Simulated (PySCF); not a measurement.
## 19F chemical shifts

Computed data (PySCF 2.14): σ from GIAO-PBE0/pcSseg-1, GFN2-xTB structure. Averaged over atoms made equivalent by symmetry, fast rotation or ring inversion, single conformer, in vacuum, no relativistic terms.

Shieldings were converted by a linear fit to measured shifts: 19F: δ = 146.13 − 0.903σ +14.6 on sp3 carbon (rms 6.0 ppm, 223 shifts, 7.0 ppm with the 5 outliers that the fit left out vs CFCl3, solution or neat liquid). Occasional misses reach two or three times the rms, and more in compound classes unlike the fitted ones.

Problem. Give the 19F shifts of `C=C(C(F)=C(F)F)C(C)(C)C`, `C=CC(F)(F)C/C=C(/C)CF`, `C=C1C[C@@H](C(F)(F)F)[C@@H]1CC`, `NC(=O)C(F)(F)F`.

Solution. 
| compound | environment | δ (ppm) |
| --- | --- | --- |
| [CH2:1]=[C:2]([C:3]([F:4])=[C:5]([F:6])[F:7])[C:8]([CH3:9])([CH3:10])[CH3:11] | F7: vinylic fluorine | -101.3 |
| [CH2:1]=[C:2]([C:3]([F:4])=[C:5]([F:6])[F:7])[C:8]([CH3:9])([CH3:10])[CH3:11] | F6: vinylic fluorine | -115.1 |
| [CH2:1]=[C:2]([C:3]([F:4])=[C:5]([F:6])[F:7])[C:8]([CH3:9])([CH3:10])[CH3:11] | F4: vinylic fluorine | -175.2 |
| [CH2:1]=[CH:2][C:3]([F:4])([F:5])[CH2:6]/[CH:7]=[C:8](/[CH3:9])[CH2:10][F:11] | F4/5: fluorine of a CF2 group (×2) | -103.3 |
| [CH2:1]=[CH:2][C:3]([F:4])([F:5])[CH2:6]/[CH:7]=[C:8](/[CH3:9])[CH2:10][F:11] | F11: fluorine on an sp3 carbon | -213.3 |
| C=C1C[C@@H](C(F)(F)F)[C@@H]1CC | fluorine of a CF3 group (×3) | -75.1 |
| NC(=O)C(F)(F)F | fluorine of a CF3 group (×3) | -75.1 |

Problem. Order these by 19F shift, lowest first.
A. CO[Si@H]1C[C@@](C)(F)C1
B. CCCc1nsc(F)n1
C. FC[C@H]1C[SiH2]N[SiH2]1

Solution. C (-200.7 ppm, fluorine on an sp3 carbon), A (-112.0 ppm, fluorine on an sp3 carbon), B (-75.5 ppm, aryl fluorine).

Timing: 7 timed runs behind this (PBE0/pcSseg-1 NMR shielding; inputs of 9 to 22 atoms) needed 10 to 98 s of wall time each (median 45 s), on one thread of various Arm Neoverse and Intel Xeon processors (where recorded). Some hosts were shared, so the times are rough.
